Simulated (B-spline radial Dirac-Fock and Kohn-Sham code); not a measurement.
**Scattering functions of Cm⁶³⁺**

System: Cm⁶³⁺, configuration [Ar] 3d10 4s2 4p3.

Model: Dirac-Fock densities. Program: an atomic code on a B-spline grid. f₀ is the Fourier transform of the spherical electron density, S the Waller-Hartree incoherent function, and s = sin θ/λ. The electron scattering factor follows from the Mott-Bethe formula f_e = 0.023934 Å⁻¹·(Z − f₀)/s².

```tsv
s (Å⁻¹)	f₀	S	f_e (Å)
0	33.000	0.000	–
0.08	32.961	0.041	235.746
0.1	32.939	0.064	150.930
0.13	32.897	0.108	89.367
0.15	32.863	0.143	67.161
0.19	32.781	0.228	41.914
0.23	32.680	0.333	28.648
0.28	32.528	0.489	19.377
0.34	32.309	0.713	13.187
0.42	31.957	1.067	8.689
0.51	31.483	1.533	5.937
0.62	30.805	2.183	4.059
0.75	29.882	3.036	2.813
0.92	28.520	4.232	1.908
1.12	26.771	5.675	1.321
1.37	24.499	7.429	0.912
1.68	21.752	9.440	0.630
2.04	18.866	11.523	0.444
2.5	15.768	13.842	0.307
3.05	12.815	16.210	0.214
3.72	10.038	18.661	0.149
4.54	7.637	21.189	0.103
5.54	5.932	23.669	0.070
```

f₀ starts at the number of electrons, 33, and has fallen to half at s ≈ 2.39 Å⁻¹. The sum of ⟨r²⟩ over the electrons is 0.8276 bohr². For an ion f_e diverges as s goes to zero, because of the net charge.

Values without a named source are computed, but for edge energies of neutral atoms, which are taken from tables.
